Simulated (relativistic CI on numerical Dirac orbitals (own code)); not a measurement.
# Slater and spin-orbit integrals, Th⁴⁰⁺

Calculated at this level of theory: Dirac-Coulomb-Breit CI, KLI orbitals optimised for each configuration, QED by a radiative potential, unscaled Slater integrals (own radial code, finite nucleus).

Slater integrals F^k, G^k are unscaled and averaged over j, outside the closed core [Ar] 3d10; ζ comes from projecting the Hamiltonian with its Breit term on Σ l·s of the shell.

- 4s²4p⁶4d¹⁰4f⁴: F^2(4f,4f) = 333740, F^4(4f,4f) = 218450, F^6(4f,4f) = 160060, ζ(4f) = 28536 cm⁻¹; <r>(4f) = 0.3173, <r^2>(4f) = 0.1146 (bohr units).
- 4s²4p⁶4d¹⁰4f³5s: F^2(4f,4f) = 336250, F^4(4f,4f) = 220190, F^6(4f,4f) = 161360, ζ(4f) = 29032, G^3(4f,5s) = 43393 cm⁻¹; <r>(4f) = 0.3153, <r^2>(4f) = 0.1131, <r>(5s) = 0.5701, <r^2>(5s) = 0.3628 (bohr units).
- 4s²4p⁵4d¹⁰4f⁵: ζ(4p) = 1.2431e+06, F^2(4f,4f) = 333210, F^4(4f,4f) = 218080, F^6(4f,4f) = 159780, F^2(4p,4f) = 303470, G^2(4p,4f) = 242350, G^4(4p,4f) = 177310, ζ(4f) = 28247 cm⁻¹; <r>(4p) = 0.3334, <r^2>(4p) = 0.1262, <r>(4f) = 0.3177, <r^2>(4f) = 0.115 (bohr units).

Averages of the first 10 configurations, taken without configuration mixing, which lowers the lowest level and can move excited configurations by several eV; other configurations of the list can lie among them:

```tsv
Configuration	Parity	States	Average energy above the lowest level (eV)
4s²4p⁶4d¹⁰4f⁴	even	1001	38.4
4s²4p⁶4d¹⁰4f³5s	odd	728	369.5
4s²4p⁵4d¹⁰4f⁵	even	12012	722.7
4s²4p⁶4d¹⁰4f²5s²	even	91	715.5
4s²4p⁶4d¹⁰4f²5s5p	odd	1092	839.5
4s4p⁶4d¹⁰4f⁵	odd	4004	1035.8
4s²4p⁶4d¹⁰4f³5d	odd	3640	645.7
4s²4p⁶4d¹⁰4f²5p²	even	1365	971.0
4s²4p⁶4d⁹4f³5s²	odd	3640	1034.7
4s²4p⁶4d¹⁰4f³6s	odd	728	917.0
```

Run time: the calculation behind this took 1.6 s (wall time) on one thread (processor not recorded).
